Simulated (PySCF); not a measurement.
Gd(CH3)3 at several levels of theory

Computed with PySCF 2.14.0 (density fitting, no spin-orbit coupling) at the geometry relaxed with BP86:

```xyz
13
Gd(CH3)3 (singlet in the valence; each metal's 4f electrons, 7 of them, lie in its core potential, out of spins and levels)
Gd    0.0000    0.0000    0.9299
C     2.1796   -0.0040   -0.0509
H     2.2002    0.6599   -0.9476
H     2.9912    0.3589    0.6262
H     2.4786   -1.0211   -0.3980
C    -1.0863    1.8896   -0.0509
H    -1.6716    1.5755   -0.9476
H    -1.8065    2.4110    0.6262
H    -0.3550    2.6571   -0.3980
C    -1.0933   -1.8856   -0.0509
H    -0.5286   -2.2354   -0.9476
H    -1.1848   -2.7699    0.6262
H    -2.1236   -1.6360   -0.3980
```

```json
{"level": "BP86", "basis": "Gd lcecp-1-SVP with ECP53, C def2-SVP, H def2-SVP", "state": "singlet", "HOMO (eV)": "-5.04", "gap (eV)": "2.84", "charge on Gd1 (e)": "0.90", "population of f-type functions on Gd1 (polarisation alone where 4f lies in the core)": "0.03", "dipole about the centre of mass (D)": "4.32", "largest force component (eV/Å)": "0.01"}
{"level": "PBE", "basis": "the same", "state": "singlet", "HOMO (eV)": "-4.95", "gap (eV)": "2.74", "charge on Gd1 (e)": "0.89", "population of f-type functions on Gd1 (polarisation alone where 4f lies in the core)": "0.03", "dipole about the centre of mass (D)": "4.30", "largest force component (eV/Å)": "0.05"}
{"level": "TPSSh", "basis": "the same", "state": "singlet", "HOMO (eV)": "-5.50", "gap (eV)": "3.64", "charge on Gd1 (e)": "1.09", "population of f-type functions on Gd1 (polarisation alone where 4f lies in the core)": "0.03", "dipole about the centre of mass (D)": "4.86", "largest force component (eV/Å)": "0.25"}
{"level": "TPSS", "basis": "the same", "state": "singlet", "HOMO (eV)": "-5.02", "gap (eV)": "2.95", "charge on Gd1 (e)": "1.02", "population of f-type functions on Gd1 (polarisation alone where 4f lies in the core)": "0.03", "dipole about the centre of mass (D)": "4.67", "largest force component (eV/Å)": "0.20"}
{"level": "BP86", "basis": "Gd lcecp-1-TZVP with ECP53, C def2-TZVP, H def2-TZVP", "state": "singlet", "HOMO (eV)": "-5.19", "gap (eV)": "2.89", "charge on Gd1 (e)": "1.39", "population of f-type functions on Gd1 (polarisation alone where 4f lies in the core)": "0.03", "dipole about the centre of mass (D)": "4.63", "largest force component (eV/Å)": "0.32"}
```

In the lcecp rows the 4f levels are missing from HOMO and gap, and the state counts the valence alone.

Charges are Mulliken's, which hang on the basis. The relaxation used the grid (50, 194), these runs (75, 302) or, all-electron (x2c bases, spin-free X2C Hamiltonian), (99, 590).

**Question.** What does revPBE with Gd lcecp-1-SVP with ECP53, C def2-SVP, H def2-SVP give here?

**Answer.** state singlet, HOMO (eV) -4.91, gap (eV) 2.76, charge on Gd1 (e) 0.93, population of f-type functions on Gd1 (polarisation alone where 4f lies in the core) 0.03, dipole about the centre of mass (D) 4.40, largest force component (eV/Å) 0.07. Time: 8.3 s on 2 threads of Arm Neoverse V1, on a shared host, from an already converged density.

In the first row's basis the gap widens with exact exchange: 2.7 to 2.9 eV for PBE, revPBE, BP86, TPSS (none); 3.6 eV for TPSSh (a fixed share).

A frequency check found unstable modes (3, the lowest at -53 cm⁻¹), so the relaxed geometry is probably a saddle point. An lcecp potential fixes the number of 4f electrons, so in runs with it no electron can move into or out of that shell.
